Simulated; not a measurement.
## What each rung costs, and what it gives

Saddle point of C$_{2}$H$_{7}$GaS, singlet (C₂H₇GaS ([CH3][Ga]([CH3])[SH]) → CH₃GaS ([CH3][Ga][S]) + CH₄; bonds formed: C2–H4; bonds broken: Ga1–C2, S3–H4), PBE0-D4/def2-TZVP structure:

```csv
atom,x (Å),y (Å),z (Å)
Ga1,-0.5235,0.2164,-0.6642
C2,1.1584,-1.0390,-0.0145
S3,-0.4774,-0.5567,-2.6282
H4,0.5897,-1.0262,-1.3403
C5,-1.1730,1.3388,0.7856
H6,0.6807,-1.5497,0.8263
H7,1.7925,-1.7859,-0.5074
H8,1.8314,-0.2563,0.3467
H9,-2.0507,1.8991,0.4634
H10,-0.3924,2.0392,1.0871
H11,-1.4358,0.7203,1.6454
```

Barriers are electronic and count from the start structure reached by relaxing down the imaginary mode.

Program: an electronic-structure code. Basis: as named in each row. Cores are frozen in the correlated methods. Filled d shells of the heavier atoms are correlated. The def2 sets are not built for correlating such inner shells, so the correlated values are less sure here. B3LYP uses VWN-RPA correlation. Extrapolation: Hartree–Fock as exp(−7.88 √X), correlation as X^−2.97.

Times are rough, for one single point on 8 threads of a shared host (Arm Neoverse V1).

The estimate by CCSD(T) at an estimated basis limit (MP2 extrapolated from triple and quadruple zeta, plus CCSD(T) − MP2 in triple zeta) is 49.96 kcal/mol.

```
      method       basis  time (s)  barrier (kcal/mol)  method less estimate
          HF      STO-3G   under 1              105.95                 55.99
       SPW92    def2-SVP   under 1               37.63                -12.33
      PBE-D4    def2-SVP   under 1               41.69                 -8.27
    B3LYP-D4       6-31G   under 1               49.32                 -0.64
      PBE-D4      STO-3G   under 1               56.94                  6.98
     PBE0-D4    def2-SVP   under 1               46.81                 -3.15
       SPW92  def2-TZVPP   under 1               38.49                -11.47
      PBE-D4  def2-TZVPP         1               42.37                 -7.59
     BLYP-D4  def2-TZVPP         1               45.96                 -4.00
    B3LYP-D4  def2-TZVPP         2               49.59                 -0.37
    BHLYP-D4  def2-TZVPP         2               55.26                  5.30
     PBE0-D4  def2-TZVPP         2               47.10                 -2.86
CAM-B3LYP-D4  def2-TZVPP         2               52.58                  2.62
   r2SCAN-D4  def2-TZVPP         3               45.26                 -4.70
  RPA on PBE  def2-TZVPP         3               51.11                  1.15
  r2SCAN0-D4  def2-TZVPP         3               48.63                 -1.33
     wB97M-V    def2-SVP         4               51.17                  1.21
      B2PLYP  def2-TZVPP         4               50.17                  0.21
    PBE-QIDH  def2-TZVPP         4               50.02                  0.06
     CCSD(T)    def2-SVP         4               53.48                  3.52
     wB97X-V  def2-TZVPP         5               53.08                  3.12
      B97M-V  def2-TZVPP         6               47.40                 -2.56
     wB97M-V  def2-TZVPP         6               51.51                  1.55
         MP2  def2-QZVPP        25               48.56                 -1.40
     CCSD(T)  def2-TZVPP       100               51.37                  1.41
```

All methods are single points on the PBE0-D4 structures.

No T1 diagnostic of these runs exceeds 0.016.

Labels in which every atom is bracketed show which atoms are joined, not bond orders.
